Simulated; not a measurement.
Values are calculated unless marked as measured or tabulated.
Correlation energies from several functionals, in hartree. Species: Te4+ [Kr] 4d10 5s2; S+ [Ne] 3s2 3p3; N3+ [He] 2s2. Code: a radial shooting solver on a logarithmic mesh with Libxc functionals. Model: non-relativistic Kohn-Sham, exchange-only LDA, spin-polarised, spherical densities, point nucleus. Every spin shell is full or empty, so the densities are truly spherical. Functionals are evaluated on that one density, not self-consistently.

functional     Te4+        S+        N3+
PW92        -4.7769   -1.1552   -0.29148
VWN5        -4.7978   -1.1612   -0.29277
Wigner      -2.5931  -0.69785   -0.20343
PBE         -2.6431  -0.53938  -0.098409
PBEsol      -2.9910  -0.63401   -0.12162
P86         -2.9982  -0.61320   -0.11398
AM05        -4.4542   -1.0463   -0.25565
OP (B88)    -2.4455  -0.56251   -0.12829
TPSS        -2.6457  -0.54507   -0.10027
r2SCAN      -2.6553  -0.54413   -0.10013
B95         -3.2639  -0.62809   -0.12446
Tao-Mo      -2.5576  -0.49310  -0.076901

Cost: 3 timed runs behind this took 0.06 to 0.18 s of wall time each, on one thread (processor not recorded).
